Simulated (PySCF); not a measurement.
Work out the structure from these simulated measurements.

Elements present: C, H and O. Monoisotopic mass: 111.0088 u (electron mass counted); charge -1.

* NMR, other nuclei: isotropic shieldings of nuclei other than C and H, by class: 5 (2 O), 17 (1 O) ppm [GIAO PBE0/pcSseg-1]
* Rotational structure: rotational constants A, B, C: 5.321, 1.664, 1.268 GHz [PBE0-D3(BJ)/def2-SVP]
* 13C NMR: chemical shifts (computed TMS as zero) by class: 169.5 (1 C), 160.4 (1 C), 137.0 (1 C), 112.2 (1 C), 110.8 (1 C) ppm [GIAO PBE0/pcSseg-1]
* Couplings: largest of the computed one-bond spin–spin couplings (means over like bonds): 13C–1H +199.1, 13C–1H +184.7, 13C–1H +171.4, 13C–13C +75.1, 13C–13C +68.8, 13C–13C +67.2, 13C–13C +56.0, 17O–13C +36.4 Hz [B3LYP/pcJ-1, spin–dipole term left out]
* 1H NMR: chemical shifts (computed TMS as zero) by class: 6.76 (1 H), 6.45 (1 H), 5.88 (1 H) ppm [GIAO PBE0/pcSseg-1]
* XPS: C1s 286.0, C1s 286.7, C1s 286.9, C1s 287.6, C1s 288.2, O1s 530.8 (×2), O1s 535.7 eV [ΔSCF SCAN, pcX-2 on the ionised atom, pcseg-1 elsewhere, spin-free X2C]

The electronic properties come from PySCF, for the isolated species, density fitting. Levels stand in brackets. Isolated species at its PBE0-D3(BJ)/def2-SVP geometry, gas phase. No diffuse functions stand in pcJ-1 and pcSseg-1, which bears on an anion's orbital energies. NMR values are class means; diastereotopic atoms form classes of their own.

Question: Which formula fits the mass and the elements?

Answer: C5H3O3 (calculated 111.0088). No other formula that holds each of these elements comes within 0.0003 u with a fitting electron parity and a possible valence count.

Question: Propose a structure and show how it fits.

Answer: Numbering: `[O:1]=[C:2]([O-:3])[c:4]1[cH:5][cH:6][cH:7][o:8]1`. 5 carbons fall into 5 classes; from least to most shielded: substituted aromatic carbon [C4] (169.5 ppm), carboxylate carbon [C2] (160.4 ppm), aromatic CH next to a ring oxygen [C7] (137.0 ppm), aromatic CH carbon [C6] (112.2 ppm), aromatic CH carbon [C5] (110.8 ppm). Hydrogen classes from least to most shielded: 1 H on an aromatic CH next to a ring oxygen, C7 (6.76 ppm), 1 H on an aromatic CH carbon, C5 (6.45 ppm), 1 H on an aromatic CH carbon, C6 (5.88 ppm). The other shieldings belong to: 5 ppm, carboxylate oxygen [O1/O3]; 17 ppm, furan-type oxygen [O8]. The couplings run between: +199.1 Hz, aromatic CH next to a ring oxygen [C7] and its hydrogen; +184.7 Hz, aromatic CH carbon [C5] and its hydrogen; +171.4 Hz, aromatic CH carbon [C6] and its hydrogen; +75.1 Hz, aromatic CH carbon [C6] and aromatic CH next to a ring oxygen [C7]; +68.8 Hz, substituted aromatic carbon [C4] and aromatic CH carbon [C5]; +67.2 Hz, carboxylate carbon [C2] and substituted aromatic carbon [C4]; +56.0 Hz, aromatic CH carbon [C5] and aromatic CH carbon [C6]; +36.4 Hz, furan-type oxygen [O8] and substituted aromatic carbon [C4]. The core levels belong to: C1s 286.0 eV, aromatic CH carbon [C5]; C1s 286.7 eV, aromatic CH carbon [C6]; C1s 286.9 eV, substituted aromatic carbon [C4]; C1s 287.6 eV, aromatic CH next to a ring oxygen [C7]; C1s 288.2 eV, carboxylate carbon [C2]; O1s 530.8 eV, carboxylate oxygen [O1/O3]; O1s 535.7 eV, furan-type oxygen [O8]. One atom of each topological class was ionised and stands for its class. The optimised geometry has point group Cs and is an asymmetric top. Structure: `O=C([O-])c1ccco1`. The assignments are read from this structure; whether some other isomer fits the data as well wasn't checked.

Shape of the structure used: `[O:1]=[C:2]([O-:3])[c:4]1[cH:5][cH:6][cH:7][o:8]1`: O1–C2–C4–C5 -1°.

Timing: 4 timed runs behind this (inputs of 11 atoms) needed 13 to 60 s of wall time each, on one thread (processor not recorded). For example: PBE0/pcSseg-1 NMR shielding, 13 s; B3LYP/pcJ-1 indirect spin-spin coupling, 28 s; PBE0-D3(BJ)/def2-SVP geometry optimisation, 60 s. This isn't a like-for-like benchmark.
